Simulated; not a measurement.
Geometry (Å), basis def2-TZVP:
```xyz
2

K      0.00000     0.00000    -2.27611
I      0.00000     0.00000     0.81596
```

Output of a run of the program:

```
WARN dft: RAYON_NUM_THREADS=1 ignored (pool sized by the plan → 1); use --threads N
Functional definition: HF
integrals: 0.03 GiB planned
835 factors; integrals over basis functions are off by at most 2.4e-4 eV
mean field: 0.20 GiB planned
mean field evaluation 1: about -24378.2796 eV, gradient 1.2e1 eV
mean field evaluation 2: about -24378.2817 eV, gradient 1.2e1 eV
mean field evaluation 4: about -24378.9096 eV, gradient 7.1e-1 eV
mean field evaluation 8: about -24378.9132 eV, gradient 8.3e-4 eV
mean field -24378.91323226 eV, -895.9085366647 hartree, gradient 1.2e-5 eV, S^2 0.000000; 0 other end points of the search recorded, 0 dependent functions left out
the calculation of the forces begins
reference -24378.91323226 eV, -895.9085366647 hartree; 22, 22 occupied and 61, 61 virtual orbitals, 835 factors
relax step   1: F+E_penalty+E_count = -24378.91323226 eV  Δ(F+E_penalty+E_count) = +0.000e0 eV  max|allowed force component| = 2.240e-1 eV/Å  Δτ_max = 0.0000 Å  (33 SCF iters, accepted)
these checks for a lower state are left out or cut short: starts, cluster_reference, orbital_swaps, neighbouring_geometries, increment
integrals: 0.03 GiB planned
835 factors; integrals over basis functions are off by at most 2.4e-4 eV
mean field: 0.20 GiB planned
mean field evaluation 16: about -24378.9185 eV, gradient 1.0e-5 eV
mean field -24378.91847744 eV, -895.9087294216 hartree, gradient 1.3e-5 eV, S^2 0.000000; 0 other end points of the search recorded, 0 dependent functions left out
the calculation of the forces begins
reference -24378.91847744 eV, -895.9087294216 hartree; 22, 22 occupied and 61, 61 virtual orbitals, 835 factors
relax step   2: F+E_penalty+E_count = -24378.91847744 eV  Δ(F+E_penalty+E_count) = -5.245e-3 eV  max|allowed force component| = 9.812e-2 eV/Å  Δτ_max = 0.0164 Å  (27 SCF iters, accepted)
these checks for a lower state are left out or cut short: starts, cluster_reference, orbital_swaps, neighbouring_geometries, increment
integrals: 0.03 GiB planned
835 factors; integrals over basis functions are off by at most 2.4e-4 eV
mean field: 0.20 GiB planned
mean field -24378.91982355 eV, -895.9087788902 hartree, gradient 1.9e-5 eV, S^2 0.000000; 0 other end points of the search recorded, 0 dependent functions left out
the calculation of the forces begins
reference -24378.91982355 eV, -895.9087788902 hartree; 22, 22 occupied and 61, 61 virtual orbitals, 835 factors
relax step   3: F+E_penalty+E_count = -24378.91982355 eV  Δ(F+E_penalty+E_count) = -1.346e-3 eV  max|allowed force component| = 8.464e-3 eV/Å  Δτ_max = 0.0128 Å  (27 SCF iters, accepted)
these checks for a lower state are left out or cut short: starts, cluster_reference, orbital_swaps, neighbouring_geometries, increment
integrals: 0.03 GiB planned
835 factors; integrals over basis functions are off by at most 2.4e-4 eV
mean field: 0.20 GiB planned
mean field -24378.91983420 eV, -895.9087792816 hartree, gradient 6.3e-5 eV, S^2 0.000000; 0 other end points of the search recorded, 0 dependent functions left out
the calculation of the forces begins
reference -24378.91983420 eV, -895.9087792816 hartree; 22, 22 occupied and 61, 61 virtual orbitals, 835 factors
relax step   4: F+E_penalty+E_count = -24378.91983420 eV  Δ(F+E_penalty+E_count) = -1.065e-5 eV  max|allowed force component| = 6.249e-6 eV/Å  Δτ_max = 0.0013 Å  (22 SCF iters, accepted)
integrals: 0.03 GiB planned
835 factors; integrals over basis functions are off by at most 2.4e-4 eV
mean field: 0.20 GiB planned
mean field evaluation 32: about -24378.9198 eV, gradient 6.3e-5 eV
mean field -24378.91983420 eV, -895.9087792816 hartree, gradient 6.3e-5 eV, S^2 0.000000; 1 other end points of the search recorded, 0 dependent functions left out
the calculation of the forces begins
reference -24378.91983420 eV, -895.9087792816 hartree; 22, 22 occupied and 61, 61 virtual orbitals, 835 factors
Total energy: -24378.91983420 eV, -895.9087792816 hartree
Atom 0 at     0.000000     0.000000    -2.306523 Å, force     0.000000     0.000000    -0.000006 eV/Å
Atom 1 at    -0.000000    -0.000000     0.846380 Å, force    -0.000000    -0.000000     0.000006 eV/Å
Dipole moment:     0.000000    -0.000000    -2.508702 e Å
```

Task: Write an input that produces this run.

Result: One answer among several that fit: 
Input:
```yaml
crystal:
  periodic: [false, false, false]
  atoms:
    - {symbol: K, position_ang: [-0.00000000, -0.00000000, -2.27610594]}
    - {symbol: I, position_ang: [0.00000000, 0.00000000, 0.81596251]}
basis:
  gaussian:
    orbitals: def2-TZVP
hamiltonian:
  xc: {name: HF}
relax: {f_tol: 0.003, max_steps: 100}
```
